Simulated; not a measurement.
Cartesian coordinates (Å):
```xyz
9

C     -1.1853     0.2582     0.0962
C      0.0695    -0.5169    -0.1261
C      1.3091    -0.0512    -0.0500
Cl     1.7064     1.5930     0.3340
Cl     2.6951    -1.0575    -0.3319
H     -1.8146     0.2267    -0.7973
H     -0.9851     1.2987     0.3409
H     -1.7660    -0.1842     0.9102
H     -0.0290    -1.5668    -0.3760
```
Charge 0, spin multiplicity 1.

Level of theory: frozen-core CCSD(T)/cc-pVTZ // B3LYP-D3(BJ)/def2-TZVP run with an electronic-structure code.

```
Quantity                        Result
----------------------  --------------
HF energy               -1034.98165 Ha
MP2 correlation energy     -0.87505 Ha
```

Problem. Estimate the CCSD correlation energy, the (T) correction, the total energy and the T1 diagnostic.

Solution. 
| Property | Value |
|---|---|
| CCSD correlation energy | -0.92300 Ha |
| (T) correction | -0.04291 Ha |
| CCSD(T) total energy | -1035.94756 Ha |
| T1 diagnostic | 0.010 |
